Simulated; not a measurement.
Basis sets compared for ZnMe(SMe) (C2H6SZn). The state is a singlet with charge 0. Geometry PBE-D4/def2-SVP. The program on 4 threads of Arm Neoverse V1 on a shared host; times are rough, and most runs start from earlier orbitals.

```tsv
atom	x (Å)	y (Å)	z (Å)
Zn1	0.416	-0.784	0.128
C2	0.508	-1.367	1.976
H3	-0.507	-1.531	2.394
H4	1.024	-0.615	2.608
H5	1.068	-2.322	2.056
S6	0.333	-0.160	-1.974
C7	-0.569	1.439	-1.800
H8	-1.585	1.308	-1.377
H9	-0.678	1.855	-2.820
H10	-0.010	2.177	-1.191
```

The 6-31G sets use Cartesian d functions. B3LYP takes the VWN-RPA correlation.

Binding counts from free atoms (Zn singlet, C triplet, H doublet, S triplet) in the same basis, without a counterpoise term.

```json
{"level": "PBE-D4/def2-SVP", "functions": "107", "energy (Eh)": "-2256.4333", "HOMO (eV)": "-5.02", "LUMO (eV)": "-0.76", "binding per atom (eV)": "3.49", "wall time": "0.9 s"}
{"level": "PBE-D4/def2-TZVP", "functions": "183", "energy (Eh)": "-2256.9307", "HOMO (eV)": "-5.34", "LUMO (eV)": "-1.31", "binding per atom (eV)": "3.46", "wall time": "1.7 s"}
{"level": "r2SCAN-D4/def2-TZVP", "functions": "183", "energy (Eh)": "-2257.3862", "HOMO (eV)": "-5.58", "LUMO (eV)": "-1.02", "binding per atom (eV)": "3.44", "wall time": "3.5 s"}
{"level": "B3LYP-D4/6-31G", "functions": "72", "energy (Eh)": "-2257.1260", "HOMO (eV)": "-6.16", "LUMO (eV)": "-0.55", "binding per atom (eV)": "3.39", "wall time": "1 s"}
{"level": "B3LYP-D4/def2-TZVP", "functions": "183", "energy (Eh)": "-2257.5633", "HOMO (eV)": "-6.27", "LUMO (eV)": "-0.81", "binding per atom (eV)": "3.39", "wall time": "2.4 s"}
{"level": "PBE0-D4/def2-SVP", "functions": "107", "energy (Eh)": "-2256.5114", "HOMO (eV)": "-6.26", "LUMO (eV)": "-0.02", "binding per atom (eV)": "3.45", "wall time": "1.2 s"}
{"level": "PBE0-D4/def2-TZVP (with forces)", "functions": "183", "energy (Eh)": "-2256.9942", "HOMO (eV)": "-6.50", "LUMO (eV)": "-0.54", "binding per atom (eV)": "3.43", "wall time": "3.5 s"}
```

Problem. Estimate the rows for PBE-D4/def2-TZVPD, r2SCAN-D4/def2-TZVPD, PBE0-D4/def2-TZVPD.

Solution. 
| level | functions | energy (Eh) | HOMO (eV) | LUMO (eV) | binding per atom (eV) | wall time |
| --- | --- | --- | --- | --- | --- | --- |
| PBE-D4/def2-TZVPD | 225 | -2256.9326 | -5.39 | -1.41 | 3.47 | 2.5 s |
| r2SCAN-D4/def2-TZVPD | 225 | -2257.3875 | -5.61 | -1.08 | 3.44 | 5 s |
| PBE0-D4/def2-TZVPD | 225 | -2256.9956 | -6.54 | -0.67 | 3.43 | 3.4 s |
